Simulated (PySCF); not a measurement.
C4H7N2Si (doublet state).
SMILES with atom numbers: `[SiH2:1][CH2:2][c:3]1[cH:4][n:5][cH:6][nH:7]1` (hydrogens: H8, H9 on Si1; H10, H11 on C2; H12 on C4; H13 on C6; H14 on N7)

Cartesian coordinates in Å at the PBE0-D3(BJ)/def2-SVP level; atoms count from 1:
```xyz
14
C4H7N2Si angstrom
Si    -2.5141   -0.6259    0.6022
C     -1.4197   -0.4504   -0.9522
C     -0.0644    0.0278   -0.5763
C      0.5411    1.2663   -0.6645
N      1.8024    1.2320   -0.1432
C      1.9796    0.0024    0.2679
N      0.8807   -0.7665    0.0329
H     -1.9101   -1.6338    1.5372
H     -2.6200    0.6937    1.3014
H     -1.3855   -1.4075   -1.4986
H     -1.8893    0.2824   -1.6247
H      0.1156    2.1750   -1.0898
H      2.8793   -0.3951    0.7379
H      0.7695   -1.7441    0.2680
```

The hyperfine couplings belong to this conformer and change with its torsions.

Theory: UKS B3LYP, IGLO-III on C N Si, pcH-1 on H, non-relativistic, mean-field spin-orbit, GIAO (PySCF 2.14.0). The structure is a single PBE0-D3(BJ)/def2-SVP conformer in the gas phase; no vibrational or solvent corrections. Stability of the SCF solution: not tested.

What is the g tensor, term by term?

```tsv
Δg (ppm)	1	2	3
relativistic mass correction	-134	-134	-134
gauge correction	13	79	55
orbital Zeeman/spin–orbit	-146	930	1393
total	-267	875	1313
```

So g = 2.00205, 2.00319, 2.00363 and g_iso = 2.00296; the tensor is rhombic: the two nearest values differ by 28 % of g3 − g1. Axes: g3 points within 14° of the Si1–C2 bond.

What are the electron Larmor frequencies g μB B/h along the three axes at 350 mT?

9.8074, 9.8130, 9.8152 GHz for g1, g2 and g3, a range of 7.7 MHz.

What effective moment and Curie constant follow for a powder?

With the mean of g² = 4.0118 and S(S+1) = 0.75: μ_eff = √(⟨g²⟩S(S+1)) = 1.735 μB and χT = 0.12505·⟨g²⟩·S(S+1) = 0.376 cm³ K/mol (cgs; spin-Hamiltonian part alone).

In a frozen sample, at which fields do the three g values resonate at 9.5, 34, 94 and 263 GHz (hyperfine left aside), and which band first spreads them over more than twice a line width of 0.5 mT?

```json
{"band": "X", "GHz": "9.5", "B(g3) mT": "338.76", "B(g2) mT": "338.84", "B(g1) mT": "339.03", "spread mT": "0.27"}
{"band": "Q", "GHz": "34.0", "B(g3) mT": "1212.41", "B(g2) mT": "1212.67", "B(g1) mT": "1213.37", "spread mT": "0.96"}
{"band": "W", "GHz": "94.0", "B(g3) mT": "3351.96", "B(g2) mT": "3352.69", "B(g1) mT": "3354.60", "spread mT": "2.65"}
{"band": "J", "GHz": "263.0", "B(g3) mT": "9378.34", "B(g2) mT": "9380.40", "B(g1) mT": "9385.75", "spread mT": "7.40"}
```

The spread grows in proportion to the frequency. W band is the first where it exceeds 1.0 mT.

The largest Mulliken spin population is on Si1 (+0.90). The angles at Si1 add up to 328.9°, so it is pyramidal.

The HOMO–LUMO gaps are 5.69 eV among the α and 3.38 eV among the β orbitals.

Hardware: one thread of an Arm Neoverse N1, shared host. Cost: 2.7 min wall.
